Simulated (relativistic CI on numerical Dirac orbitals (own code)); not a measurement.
Radial Dirac CI calculation of Fr XIV.

Command:

```sh
python run_levels.py task.json out
```

Input:

```
atom Fr  Z=87  charge=13  electrons=74
nucleus A=223  rms_radius_fm=5.6951
hamiltonian dirac-coulomb  breit=off  qed=on  c_scale=1
orbitals kli  potential=per-configuration
slater_scale 1
correlation none
mixing on
grid step=0.0125 r_max=14.4
scf mixing=0.4 start=green max_iterations=150 tolerance=2e-08 node_fill=0.05
configurations
  [Xe] 4f14 5d6
  [Kr] 4d10 4f14 5s2 5p5 5d7
end
```

Output:

```
SCF 1: [Xe] 4f14 5d6
 iter      energy (Ha)   residual   last orbital (Ha)
    1    -24023.580164   6.17e+00    -20.62627
    2    -24220.094372   2.58e+00    -13.92368
    3    -24255.831203   3.64e-01    -10.16400
    4    -24257.005628   3.20e-01    -10.31798
    5    -24257.441785   1.57e-02     -9.91584
    6    -24257.439497   8.23e-03     -9.90780
    7    -24257.441506   3.42e-04     -9.90738
    8    -24257.441571   7.22e-05     -9.90698
    9    -24257.441583   5.02e-06     -9.90701
   10    -24257.441583   1.10e-06     -9.90703
   11    -24257.441583   3.28e-07     -9.90703
   12    -24257.441583   1.52e-09     -9.90703
SCF 2: [Kr] 4d10 4f14 5s2 5p5 5d7
 iter      energy (Ha)   residual   last orbital (Ha)
    1    -24019.650043   6.17e+00    -20.62627
    2    -24216.426992   2.57e+00    -13.91650
    3    -24252.107247   3.64e-01    -10.16765
    4    -24253.259328   3.12e-01    -10.32841
    5    -24253.676010   1.49e-02     -9.93022
    6    -24253.673911   8.24e-03     -9.92266
    7    -24253.675864   2.58e-04     -9.92250
    8    -24253.675914   8.94e-05     -9.92196
    9    -24253.675926   1.76e-05     -9.92200
   10    -24253.675927   1.92e-06     -9.92203
   11    -24253.675927   4.49e-07     -9.92202
   12    -24253.675927   1.21e-09     -9.92202
orbital energies (Ha): 4d5/2 -28.5719  4f5/2 -17.7609  4f7/2 -17.4783  5s -16.3663  5p1/2 -14.4428  5p3/2 -13.0290  5d3/2 -10.1321  5d5/2 -9.9070
configuration averages (Ha): Dirac-Coulomb, Breit, QED
  5p6 5d6                     -24257.441583    0.000000   21.310894
  5p5 5d7                     -24253.675927    0.000000   21.308563
levels: no., configuration, term, J, E (cm-1), weight
   1 5p6 5d6                5D   4                0.0  0.51
   2 5p6 5d6                3P   2            11855.3  0.42
   3 5p6 5d6                3P   0            31138.8  0.39
   4 5p6 5d6                5D   3            35122.7  0.78
   5 5p6 5d6                5D   1            42174.5  0.63
   6 5p6 5d6                5D   4            43259.4  0.33
   7 5p6 5d6                3G   5            55704.9  0.57
   8 5p6 5d6                3H   6            56427.6  0.73
   9 5p6 5d6                3F   2            64788.9  0.52
  10 5p6 5d6                3G   3            66080.3  0.32
  11 5p6 5d6                5D   2            78284.8  0.44
  12 5p6 5d6                3D   1            84022.3  0.53
  13 5p6 5d6                3G   4            84300.1  0.43
  14 5p6 5d6                3P   0            85037.3  0.84
lowest total energy -24236.564854 Ha
end: converged
```

Against the reference input this run has: Breit term off. The reference run ends at -24205.953446 Ha with Breit and QED terms.
